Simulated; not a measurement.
CF2I, charge +1, singlet, geometry from GFN2-xTB (a state made from the parent by changing its charge) (all electrons, no relativity). Base run: CAM-B3LYP/STO-3G.

The input:
Input:
```yaml
crystal:
  periodic: [false, false, false]
  atoms:
    - {symbol: F, position_ang: [-1.93329424, -1.01662280, -0.00233973]}
    - {symbol: C, position_ang: [-1.22830140, 0.02741489, -0.00872075]}
    - {symbol: F, position_ang: [-1.88585171, 1.10186364, -0.02477562]}
    - {symbol: I, position_ang: [0.78758721, -0.01757843, 0.00559175]}
basis:
  gaussian:
    orbitals: STO-3G
hamiltonian:
  xc: cam_b3lyp
total_charge: 1
```

Each row names what was changed in the base input (with any setting that the change needs).

```tsv
change	E (Eh)
base	-7087.11625
functional = SVWN5	-7079.25340
functional = wB97X	-7087.14837
functional = pbe0	-7086.51742
functional = hse06	-7086.53580
functional = wB97M-V	-7087.12888
functional = blyp; dispersion = d4	-7086.80583
functional = b3lyp; dispersion = d3bjatm	-7086.98088
functional = BHLYP	-7087.11256
functional = hf	-7083.90434
functional = b3lyp	-7086.97607
functional = blyp	-7086.79987
functional = lc_wpbe	-7086.19385
```

Total energies compare only within one method and basis.
